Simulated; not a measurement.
Reactions of CH$_{7}$ClO$_{2}$Si$_{2}$ (`CO[Si](O)([SiH3])Cl`).

Isolated molecules relaxed with PBE0-D4/def2-TZVP; ΔE leaves out vibrations. CCSD(T)/CBS is the MP2 limit (def2-TZVPP, def2-QZVPP) plus CCSD(T) − MP2 in def2-TZVPP, frozen cores. This one scheme is used for every species, atoms too. Functionals use def2-TZVPP. No spin–orbit coupling; open shells (•) take unrestricted orbitals. Spin–orbit coupling would lower the free atoms: a little for Cl. Bonds to Br are less sure, by a few kJ/mol each and by 10 to 20 or more in all where they break to atoms, as the def2 sets lack core-valence functions. Scalar relativity is left out up to krypton. One conformer a species, not always the lowest.

```json
{"reaction": "`CO[Si](O)([SiH3])Cl` → `CO[Si](O)Cl`• + `[SiH3]`•", "MP2/CBS(def2) (kcal/mol)": "83.1", "ωB97X-V (kcal/mol)": "83.9", "PBE-D4 (kcal/mol)": "77.7", "B2PLYP (kcal/mol)": "77.3"}
{"reaction": "`CO[Si](O)([SiH3])Cl` + H₂ → `O[SiH]([SiH3])Cl` + CH₃OH", "MP2/CBS(def2) (kcal/mol)": "25.7", "ωB97X-V (kcal/mol)": "23.4", "PBE-D4 (kcal/mol)": "22.6", "B2PLYP (kcal/mol)": "22.9"}
{"reaction": "`CO[Si](O)([SiH3])Cl` → Cl• + `CO[Si](O)[SiH3]`•", "MP2/CBS(def2) (kcal/mol)": "124.1", "ωB97X-V (kcal/mol)": "117.5", "PBE-D4 (kcal/mol)": "114.1", "B2PLYP (kcal/mol)": "112.7"}
{"reaction": "`CO[Si](O)([SiH3])Cl` + HBr → `CO[Si](O)([SiH3])Br` + HCl", "MP2/CBS(def2) (kcal/mol)": "-0.1", "ωB97X-V (kcal/mol)": "1.2", "PBE-D4 (kcal/mol)": "0.6", "B2PLYP (kcal/mol)": "1.2"}
{"reaction": "`CO[Si](O)([SiH3])Cl` + SiH₄ → `O[Si]([SiH3])([SiH3])Cl` + CH₃OH", "MP2/CBS(def2) (kcal/mol)": "30.4", "ωB97X-V (kcal/mol)": "29.1", "PBE-D4 (kcal/mol)": "23.6", "B2PLYP (kcal/mol)": "30.2"}
{"reaction": "`CO[Si](O)([SiH3])Cl` + NH₃ → `CO[Si](N)([SiH3])Cl` + H₂O", "MP2/CBS(def2) (kcal/mol)": "9.6", "ωB97X-V (kcal/mol)": "10.7", "PBE-D4 (kcal/mol)": "10.0", "B2PLYP (kcal/mol)": "11.2"}
{"reaction": "`CO[Si](O)([SiH3])Cl` + H₂ → `CO[SiH](O)[SiH3]` + HCl", "MP2/CBS(def2) (kcal/mol)": "26.4", "ωB97X-V (kcal/mol)": "23.4", "PBE-D4 (kcal/mol)": "23.9", "B2PLYP (kcal/mol)": "22.5"}
{"reaction": "`CO[Si](O)([SiH3])Cl` + `O[Si]Br` → `[SiH3]O[Si]Br` + `CO[SiH](O)Cl`", "MP2/CBS(def2) (kcal/mol)": "-26.6", "ωB97X-V (kcal/mol)": "-23.5", "PBE-D4 (kcal/mol)": "-17.8", "B2PLYP (kcal/mol)": "-25.7"}
{"reaction": "`CO[Si](O)([SiH3])Cl` + `[SiH3]S[SiH2]S` → `[SiH3]S[SiH2]S[SiH3]` + `CO[SiH](O)Cl`", "MP2/CBS(def2) (kcal/mol)": "-21.0", "ωB97X-V (kcal/mol)": "-17.0", "PBE-D4 (kcal/mol)": "-14.7", "B2PLYP (kcal/mol)": "-17.3"}
{"reaction": "`CO[Si](O)([SiH3])Cl` → `O[SiH]([SiH3])Cl` + `C=O`", "MP2/CBS(def2) (kcal/mol)": "56.2", "ωB97X-V (kcal/mol)": "54.2", "PBE-D4 (kcal/mol)": "51.8", "B2PLYP (kcal/mol)": "50.7"}
```

Give the CCSD(T)/CBS values in the same order. (An estimate is asked.)

The program gave: 83.0, 24.0, 118.2, 0.3, 29.0, 10.0, 23.9, -24.8, -18.2, 53.8 kcal/mol.

Largest T1 diagnostic: 0.015, for `CO[Si](O)[SiH3]`•.

Wall times of runs on species here (2 to 14 atoms): PBE-D4/def2-TZVPP single point (22 runs), 0.1 to 8.5 s each on 2 to 4 threads, plus one NVIDIA H100 GPU for 5 of the runs; PBE0-D4/def2-TZVPP single point (22 runs), 0.05 to 20 s each on 2 to 4 threads, plus one NVIDIA H100 GPU for 5 of the runs; CCSD(T)/def2-TZVPP single point (22 runs), 0.1 s to 5.9 min each on 2 to 4 threads, plus one NVIDIA H100 GPU for 8 of the runs; CCSD(T)/def2-QZVPP single point (9 runs), 0.15 to 87 s each on 2 threads; PBE0-D4/def2-TZVP vibrational analysis (14 runs), 0.15 s to 4.1 min each on 2 to 4 threads, plus one NVIDIA H100 GPU for one of the runs; PBE0-D4/def2-TZVP relaxation (22 runs), 0.15 to 75 s each on 2 to 4 threads, plus one NVIDIA H100 GPU for 8 of the runs. They ran on AMD EPYC 7R13 or Intel Xeon Platinum 8559C (where recorded). Some hosts and some GPUs were shared, so the times are rough. The program was a development build.
